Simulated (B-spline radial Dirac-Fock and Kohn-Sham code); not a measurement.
Electron momentum distribution of Sg⁵⁺: Compton profiles

System: the Sg⁵⁺ ion, configuration 1s2 2s2 2p6 3s2 3p6 3d10 4s2 4p6 4d10 4f14 5s2 5p6 5d10 5f14 6s2 6p6 6d1 (predicted ground configuration).

Level of theory: the impulse approximation on Dirac-Fock densities; a radial finite-basis atomic code. pz is in atomic units of momentum; subshell profiles are per electron, for a selection of subshells; open shells are spread over both j values by their weights.

| pz | J total | J 2s1/2 | J 3s1/2 | J 5p3/2 | J 6d5/2 |
| --- | --- | --- | --- | --- | --- |
| 0 | 8.824 | 0.0213 | 0.0469 | 0.132 | 0.311 |
| 0.2 | 8.794 | 0.0213 | 0.0469 | 0.132 | 0.311 |
| 0.3 | 8.755 | 0.0212 | 0.0469 | 0.132 | 0.311 |
| 0.4 | 8.696 | 0.0212 | 0.0468 | 0.132 | 0.311 |
| 0.5 | 8.616 | 0.0212 | 0.0468 | 0.132 | 0.309 |
| 0.6 | 8.512 | 0.0212 | 0.0467 | 0.132 | 0.306 |
| 0.8 | 8.232 | 0.0212 | 0.0466 | 0.131 | 0.292 |
| 1 | 7.866 | 0.0212 | 0.0464 | 0.130 | 0.262 |
| 1.2 | 7.447 | 0.0212 | 0.0462 | 0.128 | 0.220 |
| 1.4 | 7.019 | 0.0212 | 0.0459 | 0.125 | 0.171 |
| 1.6 | 6.618 | 0.0211 | 0.0456 | 0.121 | 0.124 |
| 1.8 | 6.264 | 0.0211 | 0.0453 | 0.116 | 0.0849 |
| 2 | 5.960 | 0.0211 | 0.0449 | 0.110 | 0.0553 |
| 2.5 | 5.356 | 0.0210 | 0.0438 | 0.0919 | 0.0176 |
| 3 | 4.825 | 0.0209 | 0.0426 | 0.0708 | 0.00836 |
| 4 | 3.742 | 0.0206 | 0.0395 | 0.0346 | 0.00724 |
| 5 | 2.841 | 0.0203 | 0.0359 | 0.0162 | 0.00495 |
| 7 | 1.902 | 0.0193 | 0.0279 | 0.0112 | 0.00108 |
| 10 | 1.281 | 0.0176 | 0.0167 | 0.00598 | 0.000585 |
| 15 | 0.6754 | 0.0139 | 0.00602 | 0.00129 | 0.000179 |
| 20 | 0.3932 | 0.0101 | 0.00362 | 0.00104 | 5.11e-05 |
| 30 | 0.1633 | 0.00440 | 0.00309 | 0.000151 | 3.75e-05 |
| 40 | 0.08102 | 0.00163 | 0.00146 | 9.14e-05 | 1.43e-05 |
| 60 | 0.02748 | 0.000499 | 0.000174 | 4.82e-05 | 1.48e-06 |
| 100 | 0.007047 | 0.000403 | 9.73e-05 | 5.09e-06 | < 1e-6 |

J(0) = 8.824. The 6p3/2 subshell gives the largest part, 14 %.

Mean momentum ⟨p⟩ by subshell (a.u.): 1s1/2 152, 2s1/2 53.6, 2p1/2 68.5, 2p3/2 49.0, 3s1/2 25.6, 3p1/2 30.3, 3p3/2 24.5, 3d3/2 29.4, 3d5/2 27.9, 4s1/2 13.8, 4p1/2 15.5, 4p3/2 13.2, 4d3/2 14.9, 4d5/2 14.3, 4f5/2 16.0, 4f7/2 15.7, 5s1/2 7.27, 5p1/2 7.87, 5p3/2 6.73, 5d3/2 7.01, 5d5/2 6.71, 5f5/2 6.09, 5f7/2 5.93, 6s1/2 3.23, 6p1/2 3.35, 6p3/2 2.72, 6d3/2 2.38, 6d5/2 2.27.

Values without a named source are computed, but for edge energies of neutral atoms, which are taken from tables.
